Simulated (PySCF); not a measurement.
Here is a job for PySCF.
```python
from pyscf import gto, scf, dft

mol = gto.M(
    atom='''
C    -1.22457873   -0.01906345    0.10161874
Si    0.60420578   -0.02543801   -0.11297354
H    -1.69682545    0.42945428    0.96288896
H    -1.91155677   -0.45255228   -0.60381101
H     1.31358307   -0.81023062    0.89257812
H     1.18339064    1.30384147   -0.27973891
''',
    basis='cc-pvtz',
    spin=2,
    verbose=5,
)

mf = dft.UKS(mol)
mf.xc = 'm062x'
mf.kernel()
```

**Question.** What does this run give for the total energy, number of basis functions, HOMO energy, nuclear repulsion energy, dipole moment?

**Answer.** 
The total energy comes out as -329.8601 Eh, the number of basis functions is 120 and the HOMO energy comes out as -6.65 eV. The nuclear repulsion energy comes out as 49.3272 Eh and the dipole moment comes out as 0.65 D.

These values belong to the state on which the SCF converged, which isn't shown to be the lowest.
